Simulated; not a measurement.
A set of 12 reactions (group exchange), with CCSD(T)/CBS values in kJ/mol:

| reaction | ΔE |
| --- | --- |
| `[CH3][SnH2]/[CH]=C\F` + `[AlH2][CH2]Cl` → `[CH3][SnH2][CH2][AlH2]` + `F/C=C/Cl` | -10.0 |
| `C=C(F)[SiH2][SeH]` + `CCC` → `CC[SiH2][SeH]` + `C=C(C)F` | -24.5 |
| `BOB` + `CCC(O)=S` → `BCC(O)=S` + `BOC` | 153.7 |
| `N=C[SiH](N)F` + `Cl[CH2][GeH3]` → `N=[CH][GeH2][CH2]Cl` + `N[SiH2]F` | 13.3 |
| `[SH][Sn][SH]` + `O=CC(O)F` → `[OH][Sn][SH]` + `O=CC(F)S` | 47.2 |
| `FC(F)(F)COB(Cl)Cl` + `CC(Cl)Cl` → `FC(F)(F)CC(Cl)Cl` + `COB(Cl)Cl` | 8.9 |
| `C[S][Cd][F]` + `C1[SiH2]C[SiH2]1` → `C[SiH]1C[SiH2]C1` + `[F][Cd][SH]` | -71.3 |
| `BB[SiH3]` + `C=C(C)NC=N` → `BNC(=C)C` + `N=CB[SiH3]` | -141.0 |
| `C#C[O][GeH2][SiH3]` + `[SiH3][SiH2][SiH2][SiH3]` → `[SiH3][SiH2][SiH2][SiH2][GeH2][SiH3]` + `C#CO` | 2.5 |
| `[F][GaH][ZnH]` + `NC(=S)CF` → `F[CH2][GaH][F]` + `N[C](=S)[ZnH]` | 51.4 |
| `[CH3][InH][CH2]Cl` + `C=CF` → `C=[C](F)[InH][CH3]` + `CCl` | -6.9 |
| `BB[SiH3]` + `OC(Cl)Br` → `OC([SiH3])Br` + `BBCl` | -140.3 |

Calculated with an electronic-structure code (gas phase, PBE0-D4/def2-TZVP geometries, no zero-point term in ΔE). CCSD(T)/CBS adds triple-zeta CCSD(T) − MP2 to the extrapolated MP2 energy (def2 sets, frozen cores). This one scheme is used for every species. Double bonds are as drawn, so ΔE can hold a change between cis and trans. DFT in def2-TZVPP. B3LYP here is the variant with VWN-RPA as its local correlation; programs differ in this. Elements past krypton have def2 core potentials. For Br, Cd, Ga, Ge, In, Se, Sn outer-core shells are correlated without core-valence functions, which leaves a few kJ/mol of doubt a bond. Scalar relativity is left out up to krypton. One conformer a species, not always the lowest. Close contacts that the SMILES don't draw, and that count in the energies: Zn···S 2.57 Å in `N[C](=S)[ZnH]`.

**Question.** Give the mean, mean absolute and largest difference (level minus CCSD(T)/CBS, kJ/mol) for: r2SCAN-D4, PBE0-D4, ωB97X-V, B2PLYP, PBE, r2SCAN, PBE0, B3LYP, MP2/def2-TZVPP, SCS-MP2/def2-TZVPP, CCSD(T)/def2-TZVPP, HF/def2-QZVPP, HF/CBS(def2), CCSD/CBS(def2). (An estimate is asked.)

**Answer.** The calculation gave: 
```json
{"level": "r2SCAN-D4", "mean": "3.1", "mean absolute": "6.2", "largest": "24.9"}
{"level": "PBE0-D4", "mean": "2.7", "mean absolute": "7.6", "largest": "21.3"}
{"level": "ωB97X-V", "mean": "2.5", "mean absolute": "4.7", "largest": "14.3"}
{"level": "B2PLYP", "mean": "2.6", "mean absolute": "3.8", "largest": "16.8"}
{"level": "PBE", "mean": "3.4", "mean absolute": "8.1", "largest": "25.1"}
{"level": "r2SCAN", "mean": "3.4", "mean absolute": "6.5", "largest": "24.5"}
{"level": "PBE0", "mean": "3.6", "mean absolute": "7.0", "largest": "20.2"}
{"level": "B3LYP", "mean": "4.7", "mean absolute": "7.0", "largest": "20.2"}
{"level": "MP2/def2-TZVPP", "mean": "-1.0", "mean absolute": "3.1", "largest": "-6.9"}
{"level": "SCS-MP2/def2-TZVPP", "mean": "0.5", "mean absolute": "4.0", "largest": "16.4"}
{"level": "CCSD(T)/def2-TZVPP", "mean": "0.0", "mean absolute": "1.7", "largest": "4.9"}
{"level": "HF/def2-QZVPP", "mean": "7.6", "mean absolute": "11.2", "largest": "38.6"}
{"level": "HF/CBS(def2)", "mean": "7.6", "mean absolute": "11.2", "largest": "38.9"}
{"level": "CCSD/CBS(def2)", "mean": "0.8", "mean absolute": "1.4", "largest": "3.6"}
```

The largest T1 diagnostic in the set is 0.019, for `N[C](=S)[ZnH]` (customary mark 0.02).

CCSD(T)/CBS is a level of theory with its own doubt, and the functionals carry their triple-zeta basis error, so these figures describe this set and don't rank the functionals.

Wall-clock times of runs on species here (4 to 20 atoms): PBE0-D4/def2-TZVPP single point (47 runs), 0.45 to 12 s each on 2 to 4 threads, plus one NVIDIA H100 GPU for 3 of the runs; r2SCAN-D4/def2-TZVPP single point (47 runs), 1 to 12 s each on 2 to 4 threads, plus one NVIDIA H100 GPU for 3 of the runs; MP2/def2-QZVPP single point (41 runs), 3.4 to 54 s each on 2 to 4 threads, plus one NVIDIA H100 GPU for 3 of the runs; PBE0-D4/def2-TZVP relaxation (47 runs), 3.5 s to 2.6 min each on 2 to 4 threads, plus one NVIDIA H100 GPU for 3 of the runs; PBE0-D4/def2-TZVP vibrational analysis (34 runs), 10 s to 4 min each on 2 to 4 threads, plus one NVIDIA H100 GPU for 2 of the runs; CCSD(T)/def2-TZVPP single point (45 runs), 2.7 s to 18 min each on 2 to 4 threads, plus one NVIDIA H100 GPU for 4 of the runs. They ran on various AMD EPYC, Arm Neoverse and Intel Xeon processors (where recorded). Some hosts and some GPUs were shared with other jobs. The program was a development build.
